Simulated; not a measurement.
Values are calculated unless marked as measured or tabulated.
All-electron atom: Bh in [Rn] 5f13.5 6d5.5 7s2 (fractional occupations, a model configuration). Code: a radial shooting solver on a logarithmic mesh with Libxc functionals. Model: Dirac Kohn-Sham, PBEsol, spin-unpolarised, spherical densities, point nucleus; open shells fill j = l - 1/2 first.

Normalised radial functions P(r) = r R(r) (large component), r in bohr:

```
   r/bohr * 6p1/2, o 6d3/2, + 6d5/2 (the largest magnitude, 1.04, reaches the edge; | marks zero, & curves that meet)
 0.001028                             &*
 0.001648                             &*
 0.002642                             & *
 0.004236                             &  *
 0.006791                             &   *
  0.01089                             &    *
  0.01745                             |&    *
  0.02798                             |+o *
   0.0445                           * |  +o
  0.07135                     *       |   +o
   0.1144                            *|o+
   0.1834                       o+    |          *
    0.294                         *+o |
   0.4713               *             |       +o
   0.7556                             o +               *
    1.211            o +              |                          *
    1.942          o+                 |        *
    3.114                  +o         |*
    4.952                         +o  *
    7.939                            +&
```

6p1/2: eigenvalue -66.747 eV, 4 radial nodes at r = 0.0394, 0.119, 0.274, 0.596 bohr, <r> = 1.14 bohr, 90 % of the charge inside 1.63 bohr. 6d3/2: eigenvalue -5.570 eV, 3 radial nodes at r = 0.123, 0.318, 0.765 bohr, <r> = 2.07 bohr, 90 % of the charge inside 3.23 bohr. 6d5/2: eigenvalue -3.863 eV, 3 radial nodes at r = 0.129, 0.331, 0.798 bohr, <r> = 2.28 bohr, 90 % of the charge inside 3.60 bohr.

Timing: the calculation behind this took 0.32 s on one thread (processor not recorded).
